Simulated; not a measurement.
Reactions of F$_{2}$GaH, SMILES `[F][GaH][F]`.

Gas-phase electronic energies from the program, PBE0-D4/def2-TZVP geometries. CCSD(T)/CBS is the MP2 limit (def2-TZVPP, def2-QZVPP) plus CCSD(T) − MP2 in def2-TZVPP, frozen cores. This one scheme is used for every species, atoms too. Functionals use def2-TZVPP. Open shells (•) are unrestricted, without spin–orbit coupling. Spin–orbit coupling would lower the free atoms: a little for F. def2 core potentials past Kr. Bonds to Br, Ga, I, Se are less sure, by a few kJ/mol each and by 10 to 20 or more in all where they break to atoms, as the def2 sets lack core-valence functions. Scalar relativity is left out up to krypton. One conformer a species, not always the lowest.

```
                                         reaction  PBE0-D4 (kcal/mol)  ωB97M-V (kcal/mol)
          `[F][GaH][F]` + H• → `[F][Ga][F]`• + H₂               -24.0               -24.9
         `[F][GaH][F]` + HI → `[F][GaH][I]` + H–F               -12.0                -9.4
`[F][GaH][F]` + `[GaH3]` → `[F][GaH][GaH2]` + H–F                 8.4                11.6
       `[F][GaH][F]` + H₂O → `[OH][GaH][F]` + H–F                 6.8                 7.5
 `[F][GaH][F]` + `C[SeH]` → `C[Se][GaH][F]` + H–F                -6.5                -3.7
    `[F][GaH][F]` + `[OH]`• → `[F][Ga][F]`• + H₂O               -40.5               -40.2
       `[F][GaH][F]` + HCl → `[F][GaH][Cl]` + H–F                -8.6                -7.1
                 `[F][GaH][F]` → F• + `[F][GaH]`•               126.6               129.9
       `[F][GaH][F]` + HBr → `[F][GaH][Br]` + H–F               -11.3                -9.4
   `[F][GaH][F]` + `[CH3]`• → `[F][Ga][F]`• + CH₄               -29.2               -29.0
```

Question: Give the CCSD(T)/CBS values in the same order. (Estimate.)

Answer: The calculation gave: -22.8, -11.7, 9.1, 6.0, -6.4, -39.3, -8.3, 134.6, -10.9, -25.6 kcal/mol.

Largest T1 diagnostic: 0.017, for `[F][Ga][F]`•.

Wall times of runs on species here (2 to 8 atoms): PBE0-D4/def2-TZVPP single point (20 runs), 0.05 to 3.7 s each; B97M-V/def2-TZVPP single point (20 runs), 0.15 to 12 s each; CCSD(T)/def2-TZVPP single point (20 runs), 0.1 s to 2.9 min each; PBE0-D4/def2-TZVP relaxation (20 runs), 0.15 s to 2 min each; PBE0-D4/def2-TZVP vibrational analysis (20 runs), 0.15 s to 2.2 min each; MP2/def2-QZVPP single point (7 runs), 9 to 21 s each. They ran on 2 to 4 threads of various AMD EPYC and Arm Neoverse processors (where recorded). Some hosts were shared, so the times are rough. The program was a development build.
